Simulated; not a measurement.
Species: the dubnium ion Db4+. Configuration: [Rn] 5f14 6d1.

Method: Dirac Kohn-Sham, PBEsol, spin-unpolarised, spherical densities, finite nucleus; open shells fill j = l - 1/2 first; Fermi nuclear charge, rms radius 5.96 fm (estimated from 0.836 A^(1/3) + 0.57 fm); computed with a radial shooting solver on a logarithmic mesh with Libxc functionals.

Energy parts (hartree):
part                        energy
total                  -39707.1724
kinetic                 53098.3962
electron-nucleus      -106526.3359
Hartree                 14327.6444
exchange-correlation     -606.8771

Orbitals (lengths in bohr, moments of r in powers of bohr):
orbital  occ.  eigenvalue (hartree)   <1/r>       <r^4>      <r^2>  small-component weight
1s1/2       2             -5919.056   159.1   9.354e-08  0.0001760                1.75e-01
2s1/2       2             -1167.383   41.66  0.00001174   0.002529                4.24e-02
2p1/2       2             -1133.660   41.90   6.348e-06   0.001674                4.28e-02
2p3/2       4             -855.5573   26.61  0.00001576   0.002825                3.38e-02
3s1/2       2             -307.7514   14.85   0.0004186    0.01653                1.48e-02
3p1/2       2             -291.6689   14.81   0.0003435    0.01458                1.48e-02
3p3/2       4             -225.4330   10.74   0.0006628    0.02056                1.22e-02
3d3/2       4             -200.1778   10.65   0.0004049    0.01516                1.21e-02
3d5/2       6             -187.9823   9.960   0.0004823    0.01671                1.15e-02
4s1/2       2             -85.39084   6.356    0.008008    0.07482                5.65e-03
4p1/2       2             -77.72650   6.262    0.007844    0.07320                5.57e-03
4p3/2       4             -59.35429   4.871     0.01392    0.09808                4.54e-03
4d3/2       4             -47.32496   4.702     0.01357    0.09435                4.32e-03
4d5/2       6             -44.16873   4.458     0.01569     0.1017                4.09e-03
4f5/2       6             -28.32035   4.233     0.01374    0.08962                3.74e-03
4f7/2       8             -27.41890   4.141     0.01471    0.09292                3.65e-03
5s1/2       2             -21.55481   2.913      0.1239     0.2982                2.04e-03
5p1/2       2             -18.27189   2.805      0.1394     0.3138                1.94e-03
5p3/2       4             -13.29515   2.264      0.2510     0.4206                1.53e-03
5d3/2       4              -8.50128   2.049      0.3637     0.4943                1.30e-03
5d5/2       6              -7.77637   1.948      0.4290     0.5362                1.21e-03
6s1/2       2              -4.50392   1.232       2.682      1.374                5.25e-04
6p1/2       2              -3.45363   1.115       3.913      1.640                4.39e-04
6p3/2       4              -2.59410  0.8926       8.055      2.351                3.04e-04
5f5/2       6              -2.36329   1.491       1.577     0.9239                7.51e-04
5f7/2       8              -2.23982   1.448       1.783     0.9779                7.16e-04
6d3/2       1              -1.43382  0.6642       25.92      4.101                1.69e-04
6d5/2       0              -1.36390  0.6311       30.89      4.487                1.54e-04

The highest occupied level is 6d3/2 at -39.016 eV. For comparison, the ionisation energy in NIST's Atomic Spectra Database is 43 eV (theoretical). In exact Kohn-Sham theory the highest level is minus the ionisation energy, but local and semilocal functionals leave it too shallow, through self-interaction and a potential that decays too fast; potentials with the right tail come closer.

Beside tabulated values, note that spin-unpolarised runs miss the spin-polarisation part of the exchange energy of open shells.

Time and hardware: the run behind this needed 0.21 s on one thread (processor not recorded).
